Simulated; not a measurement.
All-electron atom: Dy+ in [Xe] 4f10 7p1 (not the ground configuration).

Method: scalar-relativistic Kohn-Sham, SCAN, spin-polarised, spherical densities, finite nucleus; open shells are filled with parallel spins first (spin-orbit coupling, left out, can overturn this in heavy ions); meta-GGA in the generalised Kohn-Sham scheme; Fermi nuclear charge, rms radius 5.2218 fm; computed with a radial shooting solver on a logarithmic mesh with Libxc functionals.

Energy parts (Ry):
| part | energy |
|---|---|
| total | -24315.3148 |
| kinetic | 26229.8089 |
| electron-nucleus | -59451.9704 |
| Hartree | 9434.9271 |
| exchange-correlation | -528.0805 |

Orbitals (lengths in bohr, moments of r in powers of bohr):
| orbital | occ. | eigenvalue (Ry) | <r^2> | <r> |
|---|---|---|---|---|
| 1s up | 1 | -3949.696 | 0.0006095 | 0.02112 |
| 1s down | 1 | -3949.696 | 0.0006095 | 0.02112 |
| 2s up | 1 | -660.0281 | 0.009512 | 0.08972 |
| 2s down | 1 | -660.0224 | 0.009512 | 0.08972 |
| 2p up | 3 | -585.4224 | 0.007708 | 0.07945 |
| 2p down | 3 | -585.4182 | 0.007707 | 0.07945 |
| 3s up | 1 | -148.2825 | 0.06270 | 0.2342 |
| 3s down | 1 | -148.1445 | 0.06262 | 0.2341 |
| 3p up | 3 | -125.2173 | 0.06308 | 0.2333 |
| 3p down | 3 | -125.0746 | 0.06298 | 0.2331 |
| 3d up | 5 | -95.55639 | 0.05293 | 0.2123 |
| 3d down | 5 | -95.44031 | 0.05282 | 0.2121 |
| 4s up | 1 | -30.37410 | 0.3166 | 0.5297 |
| 4s down | 1 | -30.06422 | 0.3170 | 0.5301 |
| 4p up | 3 | -22.74362 | 0.3582 | 0.5612 |
| 4p down | 3 | -22.43510 | 0.3590 | 0.5618 |
| 4d up | 5 | -12.33338 | 0.4312 | 0.6096 |
| 4d down | 5 | -12.02099 | 0.4338 | 0.6111 |
| 4f up | 7 | -1.10850 | 0.9708 | 0.8502 |
| 4f down | 3 | -0.81777 | 1.113 | 0.8951 |
| 5s up | 1 | -4.47351 | 1.882 | 1.293 |
| 5s down | 1 | -4.40511 | 1.938 | 1.312 |
| 5p up | 3 | -2.69437 | 2.656 | 1.528 |
| 5p down | 3 | -2.64497 | 2.703 | 1.543 |
| 7p up | 1 | -0.25275 | 97.15 | 9.337 |

The highest occupied level is 7p up at -3.439 eV. Spin moment in Bohr magnetons: 5. The spin density at the nucleus is 5.16 e/bohr^3 (1s 0.02, 2s -1.10, 3s -14.98, 4s 5.64, 5s 15.58). The density falls to 0.001 e/bohr^3 at r = 3.56 bohr.

Timing: the run behind this took 0.29 s (wall time) on one thread (processor not recorded).
